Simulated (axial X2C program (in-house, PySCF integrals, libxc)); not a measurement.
RfS: from the spin-free to the two-component result

All values were computed with an axial X2C code built on PySCF integrals. Spin-free means the one-electron spin-free X2C Hamiltonian; two-component (2c) means X2C with spin–orbit coupling and atomic mean-field two-electron Coulomb and Gaunt terms, so the difference of the two also holds small scalar two-electron terms. Basis: Rf dyall-cv3z [15s16p12d9f4g], S dyall-av3z [9s8p3d2f] (cores contracted in-house); Gaussian nuclei, density fitting, unrestricted open shells. Masses: Rf 267 u (mass number), S 31.972 u.

Spin-free state: M_S = 0, Λ = 0 (closed shell); fragments Rf + S.

```json
{"level": "PBE0", "Re (Å)": "2.225", "ωe (cm⁻¹)": "506.1", "De (eV)": "6.451", "μ (D)": "-5.21"}
{"level": "HF", "Re (Å)": "2.243", "ωe (cm⁻¹)": "515.8", "De (eV)": "4.195", "μ (D)": "-6.28"}
{"level": "MP2", "Re (Å)": "2.218", "ωe (cm⁻¹)": "510.3", "De (eV)": "6.791", "μ (D)": "n/a"}
{"level": "BP86", "Re (Å)": "2.244", "ωe (cm⁻¹)": "481.5", "De (eV)": "6.672", "μ (D)": "-4.82"}
{"level": "r2SCAN", "Re (Å)": "2.227", "ωe (cm⁻¹)": "500.8", "De (eV)": "6.366", "μ (D)": "-4.96"}
{"level": "r2SCAN0", "Re (Å)": "2.217", "ωe (cm⁻¹)": "515.0", "De (eV)": "6.132", "μ (D)": "-5.26"}
```

Correlated methods: 32 electrons correlated (number of frozen shells: Rf 5 s, 4 p, 3 d, 1 f; S 2 s, 1 p), 344 virtual spin orbitals or spinors in MP2.

Dipoles are positive if S is the positive end.

Two-component determinant lowest at the distance of the search:

Ω = 0 (closed shell); fragments Rf + S.

| level | Re (Å) | ωe (cm⁻¹) | De (eV) | μ (D) |
| --- | --- | --- | --- | --- |
| PBE0 | 2.218 | 508.6 | 6.049 | -5.02 |
| HF | 2.237 | 517.9 | 3.974 | -6.03 |
| MP2 | 2.212 | 512.9 | 6.098 | n/a |
| BP86 | 2.237 | 482.9 | n/a | -4.62 |
| r2SCAN | 2.221 | 502.4 | n/a | -4.78 |
| r2SCAN0 | 2.210 | 517.3 | n/a | -5.07 |

(1) From the two tables, how do the constants change at the MP2 level (2c against spin-free)?

One determinant describes the state; a PBE0 search over occupations chose it and may have missed a lower one. Closed shells are restricted here (equal orbitals for both partners); the stretched side of such a curve lies too high. Dissociation energies refer to the lowest single-determinant-based atoms at the same level and basis. De is not given where an atomic determinant may have missed its ground term or J level, or where the truncated virtual space spoils (T). In 2c an atomic determinant is not the ground J level, so De misses part of the atomic spin–orbit lowering. This holds for PBE0. The functionals have no current-density term, which raises determinants with orbital currents, atoms included. Some points did not converge and are left out. The stretched end of a curve changes character and is left out.

Answers

(1) At the MP2 level Re falls by 0.006 Å and ωe rises by 2.6 cm⁻¹; De changes by -0.693 eV.

Timing: 12 timed runs behind this (inputs of 2 atoms) took 7.5 to 51 s of wall time each (median 24 s), on 2 threads of Intel Xeon Platinum 8375C (Ice Lake). The hosts were shared, so the times are rough.
